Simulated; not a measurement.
Reactions of C$_{2}$H$_{6}$AlFOSi, SMILES `C=C([SiH3])[O][AlH][F]`.

Program: an electronic-structure code. Geometries: PBE0-D4/def2-TZVP. ΔE: electronic, gas phase. CBS: MP2 limit from def2 TZ/QZ plus the TZ coupled-cluster correction, frozen cores. This one scheme is used for every species. Functionals use def2-TZVPP. For As, Se outer-core shells are correlated without core-valence functions, which leaves a few kJ/mol of doubt a bond. Scalar relativity is left out up to krypton. Each species was taken in one conformer, which may not be the lowest.

```tsv
reaction	B2PLYP (kJ/mol)
`C=C([SiH3])[O][AlH][F]` + `[NH2][ZnH]` → `[NH2][Zn][AlH][F]` + `C=C(O)[SiH3]`	106
`C=C([SiH3])[O][AlH][F]` + H₂ → `[F][AlH2]` + `C=C(O)[SiH3]`	119
`C=C([SiH3])[O][AlH][F]` + `N[SiH2]S` → `[SiH3]N[SiH2]S` + `C=C[O][AlH][F]`	-68
`C=C([SiH3])[O][AlH][F]` + `NC[SeH]` → `NC[Se][SiH3]` + `C=C[O][AlH][F]`	-77
`C=C([SiH3])[O][AlH][F]` + `[SiH3]S` → `[SiH3][SiH2]S` + `C=C[O][AlH][F]`	-10
`C=C([SiH3])[O][AlH][F]` + `O[AsH2]` → `O[AsH][SiH3]` + `C=C[O][AlH][F]`	-33
`C=C([SiH3])[O][AlH][F]` + `C=NCS` → `C=NCS[SiH3]` + `C=C[O][AlH][F]`	-66
`C=C([SiH3])[O][AlH][F]` + `CB(C)N` → `CB(C)N[SiH3]` + `C=C[O][AlH][F]`	-48
```

(1) Give the CCSD(T)/CBS values in the same order. (Estimate.)

Largest T1 diagnostic: 0.016, for `[NH2][ZnH]`.

Results:

(1) Computed: 102, 121, -66, -78, -10, -31, -66, -47 kJ/mol.

Wall times of runs on species here (2 to 15 atoms): PBE0-D4/def2-TZVPP single point (19 runs), 0.05 to 5.5 s each; PBE0-D4/def2-TZVP vibrational analysis (17 runs), 0.15 s to 4.8 min each. They ran on 2 to 4 threads of various Arm Neoverse and Intel Xeon processors (where recorded). Some hosts were shared with other jobs. The program was a development build.
